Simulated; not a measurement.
Geometry optimisation, UKS BHLYP-D4/def2-SVP.

The input (input.yaml):

```yaml
crystal:
  periodic: [false, false, false]
  atoms:
    - { symbol: B, position_ang: [-0.064406, -0.106839, -0.434183] }
    - { symbol: Cl, position_ang: [0.039995, -0.185238, 2.619736] }
    - { symbol: O, position_ang: [1.023131, -0.346701, -1.157681] }
    - { symbol: H, position_ang: [1.799331, -0.57138, -0.646961] }
    - { symbol: F, position_ang: [-1.199627, 0.212511, -0.991514] }
    - { symbol: O, position_ang: [0.162789, -0.208603, 4.258288] }
    - { symbol: H, position_ang: [-0.676714, -0.54675, 4.574514] }
magnetization:
  spin_polarized: true
  initial_magnetization: 1
basis:
  gaussian: { orbitals: def2-SVP }
hamiltonian:
  xc: { name: BHLYP }
  dispersion: d4
relax:
  f_tol: 0.03
  max_steps: 50
```

Run as:

```bash
$ dft run input.yaml --threads 2 --pin off --max-ram 3072MiB --backend cpu --events-out ev --progress --plain --runs-dir out
```

Q: Where does it end, and by what steps?

A: It did not converge within its limit. After 49 steps the energy has fallen by 3.586 eV; Cl2 moved furthest, 2.61 Å. Parted: Cl2–O6 (1.64 → 3.27 Å). Joined: B1–Cl2 (3.06 → 1.77 Å).

```json
{"step": "0", "energy less start (eV)": "0.0000", "largest force component (eV/Å)": "1.662", "accepted": "yes"}
{"step": "2", "energy less start (eV)": "-0.1134", "largest force component (eV/Å)": "1.663", "accepted": "yes"}
{"step": "4", "energy less start (eV)": "-1.7767", "largest force component (eV/Å)": "5.901", "accepted": "yes"}
{"step": "6", "energy less start (eV)": "-3.2114", "largest force component (eV/Å)": "0.523", "accepted": "yes"}
{"step": "8", "energy less start (eV)": "-3.3394", "largest force component (eV/Å)": "0.253", "accepted": "yes"}
{"step": "10", "energy less start (eV)": "-3.3549", "largest force component (eV/Å)": "0.552", "accepted": "no"}
{"step": "12", "energy less start (eV)": "-3.3616", "largest force component (eV/Å)": "0.602", "accepted": "no"}
{"step": "14", "energy less start (eV)": "-3.3660", "largest force component (eV/Å)": "0.159", "accepted": "yes"}
{"step": "16", "energy less start (eV)": "-3.3681", "largest force component (eV/Å)": "0.291", "accepted": "yes"}
{"step": "18", "energy less start (eV)": "-3.3682", "largest force component (eV/Å)": "0.818", "accepted": "no"}
{"step": "20", "energy less start (eV)": "-3.3817", "largest force component (eV/Å)": "0.393", "accepted": "yes"}
{"step": "22", "energy less start (eV)": "-3.3893", "largest force component (eV/Å)": "0.592", "accepted": "yes"}
{"step": "24", "energy less start (eV)": "-3.4270", "largest force component (eV/Å)": "0.718", "accepted": "yes"}
{"step": "26", "energy less start (eV)": "-3.4737", "largest force component (eV/Å)": "0.868", "accepted": "yes"}
{"step": "28", "energy less start (eV)": "-3.5115", "largest force component (eV/Å)": "0.277", "accepted": "yes"}
{"step": "30", "energy less start (eV)": "-3.5484", "largest force component (eV/Å)": "0.558", "accepted": "yes"}
{"step": "32", "energy less start (eV)": "-3.5587", "largest force component (eV/Å)": "0.536", "accepted": "yes"}
{"step": "34", "energy less start (eV)": "-3.5488", "largest force component (eV/Å)": "0.306", "accepted": "no"}
{"step": "36", "energy less start (eV)": "-3.5718", "largest force component (eV/Å)": "0.262", "accepted": "yes"}
{"step": "38", "energy less start (eV)": "-3.5754", "largest force component (eV/Å)": "0.078", "accepted": "yes"}
{"step": "40", "energy less start (eV)": "-3.5776", "largest force component (eV/Å)": "0.151", "accepted": "yes"}
{"step": "42", "energy less start (eV)": "-3.5755", "largest force component (eV/Å)": "0.766", "accepted": "no"}
{"step": "44", "energy less start (eV)": "-3.5800", "largest force component (eV/Å)": "0.476", "accepted": "yes"}
{"step": "46", "energy less start (eV)": "-3.5838", "largest force component (eV/Å)": "0.134", "accepted": "yes"}
{"step": "48", "energy less start (eV)": "-3.5851", "largest force component (eV/Å)": "0.182", "accepted": "yes"}
{"step": "49", "energy less start (eV)": "-3.5855", "largest force component (eV/Å)": "0.119", "accepted": "yes"}
```

```xyz
7
Properties=species:S:1:pos:R:3
B -0.005 0.010 0.565
Cl 0.576 1.658 0.852
O 0.765 -0.942 0.045
H 1.678 -0.693 -0.073
F -1.283 -0.237 0.764
O 0.160 -0.731 3.045
H -0.807 -0.818 3.024
```

The run took 2.6 min on 2 threads of Intel(R) Xeon(R) 6975P-C (Granite Rapids), with other jobs on the host, peak memory 0.26 GiB.
